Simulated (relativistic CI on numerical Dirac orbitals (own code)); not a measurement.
**Db³³⁺: sensitivity of the levels to the model**

Base calculation: Dirac-Coulomb-Breit CI, separate exchange-only KLI orbitals for each configuration, QED by a radiative potential, unscaled Slater integrals.

CI space (outside the closed core [Kr] 4d10 4f14): 5s²5p⁶5d⁴, 5s²5p⁶5d³5f, 5s²5p⁵5d⁵, 5s²5p⁶5d³5g, 5s²5p⁶5d³6s, 5s5p⁶5d⁵, 5s²5p⁶5d²5f6s, 5s²5p⁶5d³6p, 5s5p⁶5d⁴5f, 5s²5p⁶5d²6s6p, 5s²5p⁶5d³6d, 5s²5p⁶5d²6s², 5s²5p⁶5d5f6s², 5s²5p⁶5d5g6s², 5s²5p⁶5d6s²6p, 5p⁶5d⁶, 5p⁵5d⁷. Double excitations out of closed p, d and f shells are left out; levels of such configurations are missing from the list, as are those of other unlisted configurations, and high levels can miss mixing partners.

Variants: (1) configuration mixing switched off. Shifts of the energy above 5s²5p⁶5d⁴ ³P0, in cm⁻¹, for the lowest level and the first level of each name with at least 55 % of one term (blank where a level changes its place among those of its configuration and J or its character, or is not in the variant):

```
        Level    Base   Δ(1)
5s²5p⁶5d⁴ ³P0       0      0
5s²5p⁶5d⁴ ⁵D1  188218   -473
5s²5p⁶5d⁴ ⁵D0  398403    -21
5s²5p⁶5d⁴ ³H5  422903   +268
5s²5p⁶5d⁴ ³G5  639284   +654
5s²5p⁶5d⁴ ³P1  695845  +2425
5s²5p⁶5d⁴ ¹G4  700751  +1693
```

At this charge energies of transitions that change n are usually good to better than 1 %, and those within a shell (Δn = 0) to a few per cent. Terms inside the open d or f shell come out 10 to 20 % too wide with unscaled integrals.

Ionisation energy from the two ground configurations alone: base 1088.18 eV. The NIST ASD value (theoretical) is 1089 eV.

LS names give the leading component of a level, which can be under half, so a name can repeat, a term be missing and a line seem to break the LS rules.

Of two timed runs behind this, the shorter took 2.7 s of wall time and the longer 2.8 s, on one thread of Intel Xeon Platinum 8375C (Ice Lake). The hosts were shared with other jobs, which can slow a run.
